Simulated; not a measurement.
Start from `[F][In]([SH])[SH]` and change one atom or group to get `C[CH2][In]([F])[SH]`.

PBE0-D4/def2-TZVP geometries, multiplicity 1. Each molecule was computed in one conformer, which needn't be the lowest.

Elements past krypton have def2 core potentials.

| property | `[F][In]([SH])[SH]` |
| --- | --- |
| HOMO energy (PBE/def2-TZVPP) / eV | -6.69 |
| size of the dipole moment (PBE/def2-TZVPP) / D | 2.13 |
| HOMO–LUMO gap (ωB97M-V/def2-TZVPP) / eV | 9.88 |
| LUMO energy (ωB97M-V/def2-TZVPP) / eV | -0.21 |
| HOMO–LUMO gap (PBE0/def2-TZVPP) / eV | 5.82 |
| zero-point energy (PBE0-D4/def2-TZVP) / kJ/mol | 53.0 |

Q: Give the same properties after the change, and the shifts. (Estimate.)

A: Computed: 
```csv
property,`C[CH2][In]([F])[SH]`,shift
HOMO energy (PBE/def2-TZVPP) / eV,-6.41,0.28
size of the dipole moment (PBE/def2-TZVPP) / D,4.35,2.22
HOMO–LUMO gap (ωB97M-V/def2-TZVPP) / eV,10.20,0.32
LUMO energy (ωB97M-V/def2-TZVPP) / eV,0.36,0.57
HOMO–LUMO gap (PBE0/def2-TZVPP) / eV,6.40,0.58
zero-point energy (PBE0-D4/def2-TZVP) / kJ/mol,198.6,145.6
```

With PBE0 the HOMO rises by 0.29 eV and the LUMO rises by 0.88 eV, so the gap widens by about 0.59 eV. PBE moves the HOMO by 0.28 eV and ωB97M-V by 0.25 eV. The zero-point energy changes by 145.6 kJ/mol with +15 modes. Dipoles are sizes alone; their direction can turn.

Positive LUMOs are unbound, so they and the gaps depend on the basis.

Wall-clock times of runs on species here (6 to 11 atoms): PBE0-D4/def2-TZVPP single point (2 runs), 1.9 to 7 s each; B97M-V/def2-TZVPP single point (2 runs), 6 to 19 s each; PBE0-D4/def2-TZVP relaxation (2 runs), 16 s to 4.1 min each; PBE0-D4/def2-TZVP vibrational analysis (2 runs), 57 s to 6.2 min each. They ran on 4 threads of Arm Neoverse V2 (where recorded). Some hosts were shared, and the program was a development build.
